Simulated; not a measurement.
Reaction (formal exchange of groups at a C–C bond): `CCOC` + `[ZnH2]` → `CO[CH2][ZnH]` + CH₄

Computed with an electronic-structure code on PBE0-D4/def2-TZVP structures; ΔE is electronic, products minus reactants. CCSD(T)/CBS is the MP2 limit (def2-TZVPP, def2-QZVPP) plus CCSD(T) − MP2 in def2-TZVPP, frozen cores. This one scheme is used for every species. DFT in def2-TZVPP. Scalar relativity is left out up to krypton. Each species was taken in one conformer, which may not be the lowest.

CCSD(T)/CBS gives -7.5 kJ/mol.

Q: Another level gave -2.5 kJ/mol. Which?
A. CAM-B3LYP/def2-TZVPP
B. B97M-V/def2-TZVPP
C. PBE-D4/def2-TZVPP
D. HF/def2-TZVPP

A: A. CAM-B3LYP -2.5, PBE-D4 -8.5, HF/def2-TZVPP 12.3, B97M-V 4.4 kJ/mol.

Largest T1 diagnostic among the species: 0.016.

Leaving LDA and LC-ωPBE aside and taking each functional with its dispersion term where it has one, the values, not all of them listed here, spread over 15.0 kJ/mol, from BLYP-D4 to B97M-V. LDA lies +7.3 kJ/mol from PBE without D4. From BLYP to BHLYP (50 % exact exchange), in def2-TZVPP and without D4, ΔE moves by +13.0 kJ/mol.

Wall times of runs on species here (3 to 12 atoms): BLYP-D4/def2-TZVPP single point (4 runs), 0.25 to 3.2 s each on 2 to 4 threads; CCSD(T)/def2-TZVPP single point (2 runs), 0.55 s to 2.8 min each on 2 threads. The processor was Arm Neoverse V2 (where recorded). Some hosts were shared with other jobs. The program was a development build.
